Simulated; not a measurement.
Neutral radon, 86 electrons, occupied as [Rn]. Method: scalar-relativistic Kohn-Sham, PBEsol, spin-polarised, spherical densities, finite nucleus; Fermi nuclear charge, rms radius 5.6915 fm; computed with a radial shooting solver on a logarithmic mesh with Libxc functionals.

Local quantities along the radius. ELF = 1/(1 + alpha^2) is the electron localisation function; alpha = (tau - tau_W)/tau_unif compares the Pauli kinetic energy density with that of the uniform gas (summed over spins). tau is taken from the large components.

```
   r/bohr * ELF (the largest magnitude, 0.999, reaches the edge; | marks zero)
  0.00145 |                                                      *
 0.001949 |                                                      *
 0.002642 |                                                      *
 0.003581 |                                                      *
 0.004853 |                                                      *
 0.006577 |                                                     *
 0.008913 |                                                   *
  0.01208 |                                           *
  0.01637 |                         *
  0.02201 |                 *
  0.02983 |                           *
  0.04043 |                                       *
  0.05479 |                                    *
  0.07426 |                    *
   0.1006 |                         *
   0.1364 |                                      *
   0.1848 |                         *
   0.2485 |                  *
   0.3368 |                                      *
   0.4565 |                              *
   0.6186 |                 *
   0.8384 |                                  *
    1.136 |                            *
     1.54 |                   *
    2.087 |                                   *
    2.806 |                                       *
    3.803 |                          *
    5.154 |     *
    6.985 *
```

On this mesh the ELF has minima near r = 0.022, 0.086, 0.22, 0.62, 1.5 bohr, which separate the shells, and maxima near 0.047 (0.74), 0.14 (0.71), 0.34 (0.70), 0.98 (0.65), 2.4 (0.74).

Self-consistent cycle (total energy in hartree, residual of the potential): 1: -23538.20738, 9e+00; 2: -23541.38540, 5e+00; 3: -23541.52157, 9e-01; 4: -23541.32900, 8e-02; 5: -23541.33915, 7e-02; 6: -23541.34150, 1e-02; 7: -23541.34159, 2e-03; 8: -23541.34159, 2e-04; 9: -23541.34160, 6e-05; 10: -23541.34160, 2e-05; 11: -23541.34160, 5e-07; 12: -23541.34160, 3e-08; 13: -23541.34160, 7e-09.

Run time: the calculation behind this took 0.29 s of wall time on one thread (processor not recorded).
